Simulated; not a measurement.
The numbers below are computed, except where a source is named.
Q: Code: a radial shooting solver on a logarithmic mesh with Libxc functionals. Model: scalar-relativistic Kohn-Sham, PBE, spin-polarised, spherical densities, finite nucleus; Fermi nuclear charge, rms radius of each element as measured or else 0.836 A^(1/3) + 0.57 fm. Response by self-consistent Sternheimer equations with the Hartree and adiabatic LDA kernel, the relativistic mass of each level held fixed and spin-orbit coupling left out. Estimate the static dipole polarisabilities of Ne ([Ne]) and Al3+ ([Ne]) and the C6 coefficients of the three pairs.

A: alpha = 3.110 and 0.2831 bohr^3; C6 = 7.502 (Ne-Ne), 1.183 (Ne-Al3+), 0.2643 (Al3+-Al3+) hartree bohr^6.

Of two timed runs behind this, the shorter needed 0.54 s of wall time and the longer 0.57 s, on one thread (processor not recorded).
